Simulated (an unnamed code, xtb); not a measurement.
Bond length: GFN2-xTB against PBE0-D3(BJ) for 8 species with C–H bonds (Å; each level at its own relaxed geometries; xtb for GFN2-xTB; the unnamed code for the rest; where no basis is named, def2-TZVP; DFT functionals carry a dispersion term only where D3 is named).

```csv
species,quantity,GFN2-xTB
"C3H8O (SMILES CCCO), singlet",mean C–H bond,1.092
"C4H7F (SMILES C/C=C(/C)F), singlet",mean C–H bond,1.087
"C4H4 (SMILES C1=CC=C1), singlet",mean C–H bond,1.072
"C5H10S, C[C@@H]1SC1(C)C (C1), singlet",mean C–H bond,1.088
"[C2H7O]+ (SMILES CC[OH2+]), singlet",mean C–H bond,1.089
"C7H7 (charge +1) (SMILES [CH+]1C=CC=CC=C1), singlet",mean C–H bond,1.084
"C2H7BO (SMILES CB(C)O), singlet",mean C–H bond,1.088
"C4H4B2 (SMILES b1cbccc1), singlet",mean C–H bond,1.078
```

**Question.** Predict the sign and size of the difference between GFN2-xTB and PBE0-D3(BJ) for these rows.

**Answer.** Over these rows GFN2-xTB lies above PBE0-D3(BJ) in 0 and below it in 8. Mean signed difference -0.004 Å (median -0.004), mean absolute 0.004 Å. Range: -0.009 (C4H4 (SMILES C1=CC=C1), singlet) to -0.002 ([C2H7O]+ (SMILES CC[OH2+]), singlet); nearest: [C2H7O]+ (SMILES CC[OH2+]), singlet; C7H7 (charge +1) (SMILES [CH+]1C=CC=CC=C1), singlet; C4H4B2 (SMILES b1cbccc1), singlet.

```json
[
 {"species": "C3H8O (SMILES CCCO), singlet", "quantity": "mean C–H bond", "GFN2-xTB": "1.092", "PBE0-D3(BJ)": "1.095", "GFN2-xTB − PBE0-D3(BJ)": "-0.003"},
 {"species": "C4H7F (SMILES C/C=C(/C)F), singlet", "quantity": "mean C–H bond", "GFN2-xTB": "1.087", "PBE0-D3(BJ)": "1.091", "GFN2-xTB − PBE0-D3(BJ)": "-0.004"},
 {"species": "C4H4 (SMILES C1=CC=C1), singlet", "quantity": "mean C–H bond", "GFN2-xTB": "1.072", "PBE0-D3(BJ)": "1.081", "GFN2-xTB − PBE0-D3(BJ)": "-0.009"},
 {"species": "C5H10S, C[C@@H]1SC1(C)C (C1), singlet", "quantity": "mean C–H bond", "GFN2-xTB": "1.088", "PBE0-D3(BJ)": "1.092", "GFN2-xTB − PBE0-D3(BJ)": "-0.004"},
 {"species": "[C2H7O]+ (SMILES CC[OH2+]), singlet", "quantity": "mean C–H bond", "GFN2-xTB": "1.089", "PBE0-D3(BJ)": "1.091", "GFN2-xTB − PBE0-D3(BJ)": "-0.002"},
 {"species": "C7H7 (charge +1) (SMILES [CH+]1C=CC=CC=C1), singlet", "quantity": "mean C–H bond", "GFN2-xTB": "1.084", "PBE0-D3(BJ)": "1.086", "GFN2-xTB − PBE0-D3(BJ)": "-0.002"},
 {"species": "C2H7BO (SMILES CB(C)O), singlet", "quantity": "mean C–H bond", "GFN2-xTB": "1.088", "PBE0-D3(BJ)": "1.094", "GFN2-xTB − PBE0-D3(BJ)": "-0.007"},
 {"species": "C4H4B2 (SMILES b1cbccc1), singlet", "quantity": "mean C–H bond", "GFN2-xTB": "1.078", "PBE0-D3(BJ)": "1.080", "GFN2-xTB − PBE0-D3(BJ)": "-0.002"}
]
```

PBE0-D3(BJ) is itself an approximate functional, so these are differences between two approximations. How the rows were picked: each rests on the lowest structure that PBE0-D3(BJ) found for a species, here main-group singlets alone whose bonds of this kind lie within 0.06 Å of each other, and only if it has the bonds drawn (isomer and cluster sets apart). 13 such values of this class stand on points that pass the checks (modes over 15 cm⁻¹, clear bonding, no singlet with degenerate open orbitals and, where defined, T1 under 0.022 for singlets or 0.03 for open shells and <S²> within 0.1 of the pure value); species with a large T1 in CCSD(T) are not taken. For 8 of them GFN2-xTB reaches like points (same bonds, angles within 12°, torsions within 30°, angle sums at three-coordinate atoms within 8°) that pass too; the other 5 are left out, so the spread may be understated. All of them are shown. Differences are taken before rounding.
